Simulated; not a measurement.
Ideal-gas functions of CHF2NSi (`N#C[SiH](F)F`) at 600 K and 1 bar, from a frequency run at PBE0-D4/def2-TZVP.

Molar mass 93.11 g/mol, point group Cs (symmetry number 1), electronic degeneracy 1, moments of inertia 73.455, 169.137, 220.562 u Å². Harmonic wavenumbers (cm⁻¹, unscaled): 140, 186, 301, 375, 424, 622, 831, 832, 914, 1001, 2340, 2348.

Use S(trans) = R[1.5 ln M + 2.5 ln T − 1.1517]; rotational temperatures θ = 24.2544 K / I; S(rot) = R[ln(√π/σ · √(T³/θAθBθC)) + 1.5]; for each mode x = 1.438777 ν̃/T, S = R[x/(eˣ − 1) − ln(1 − e⁻ˣ)] and H = RT x/(eˣ − 1); 1 cm⁻¹ = 0.0119627 kJ/mol; R = 8.31446 J/(mol·K).

By hand: the entropy, in J/(mol·K).

Translation 179.9. Rotation: θ = 0.3302, 0.1434, 0.11 K, giving 118.9. Vibration, mode by mode: 17.43, 15.10, 11.20, 9.47, 8.53, 5.72, 3.83, 3.83, 3.28, 2.78, 0.20, 0.20, in all 81.6. Electronic 0.0. Sum 380.4 J/(mol·K).

By hand: H − E and G − E in kJ/mol, counted from the electronic energy.

Zero-point energy ½ × 10314 × 0.0119627 = 61.7; thermal vibration 25.6; translation, rotation and pV give 4 RT = 20.0. H − E = 107.3 kJ/mol, and G − E = 107.3 − 600 × 380.4/1000 = -120.9 kJ/mol.

Vibration gives 21 % of the entropy, 17.4 J/(mol·K) of it from the mode under 150 cm⁻¹: soft modes count most, and the harmonic formula is weakest for them.

Wall-clock times of runs on this molecule (6 atoms): PBE0-D4/def2-TZVP relaxation, 33 s; PBE0-D4/def2-TZVP vibrational analysis, 2 min. They ran on 2 threads (processor not recorded). The program was a development build.
